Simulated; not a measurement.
`OBCO` + `C[SiH](N)[GaH2]` → `NB(O)CO` + `C[SiH2][GaH2]`  (redistribution)

Calculated with an electronic-structure code (gas phase, PBE0-D4/def2-TZVP geometries, no zero-point term in ΔE). CBS: MP2 limit from def2 TZ/QZ plus the TZ coupled-cluster correction, frozen cores. Functionals use def2-TZVPP. HSE06 is defined as in plane-wave codes. For Ga outer-core shells are correlated without core-valence functions, which leaves a few kJ/mol of doubt a bond. Scalar relativity is left out up to krypton. Each species was taken in one conformer, which may not be the lowest.

Task: Is it downhill or uphill in electronic energy at CCSD(T)/CBS, and by how much? (Best estimate.)

Result: The calculation gave: Downhill: ΔE = -58.1 kJ/mol.

Task: What do these levels give: B97M-V, PBE0-D4, HSE06-D4, r2SCANh, r2SCAN0, HSE06, CAM-B3LYP, CCSD/def2-SVP, MP2/def2-TZVPP, HF/def2-QZVPP, SCS-MP2/def2-QZVPP, CCSD/CBS(def2)? (Estimate.)

Result: Computed: B97M-V -62.6, PBE0-D4 -63.9, HSE06-D4 -64.0, r2SCANh -63.6, r2SCAN0 -64.2, HSE06 -65.2, CAM-B3LYP -62.8, CCSD/def2-SVP -81.4, MP2/def2-TZVPP -58.0, HF/def2-QZVPP -60.8, SCS-MP2/def2-QZVPP -55.7, CCSD/CBS(def2) -58.3 kJ/mol.

Largest T1 diagnostic among the species: 0.012.

At CCSD(T), def2-SVP lies −23.4 kJ/mol from the extrapolated value and def2-TZVPP −2.9 kJ/mol. Leaving LDA and LC-ωPBE aside and taking each functional with its dispersion term where it has one, the values, not all of them listed here, spread over 5.5 kJ/mol, from HSE06-D4 to BLYP-D4. LDA lies −6.4 kJ/mol from PBE without D4.

Wall times of runs on species here (9 to 12 atoms): BLYP-D4/def2-TZVPP single point (4 runs), 1.4 to 3.2 s each; CCSD(T)/def2-SVP single point (4 runs), 2 to 8.5 s each; MP2/def2-QZVPP single point (4 runs), 13 to 33 s each; PBE0-D4/def2-TZVP vibrational analysis (4 runs), 75 s to 3 min each. They ran on 2 to 4 threads of Arm Neoverse V1 or Arm Neoverse V2. The hosts were shared with other jobs. The program was a development build.
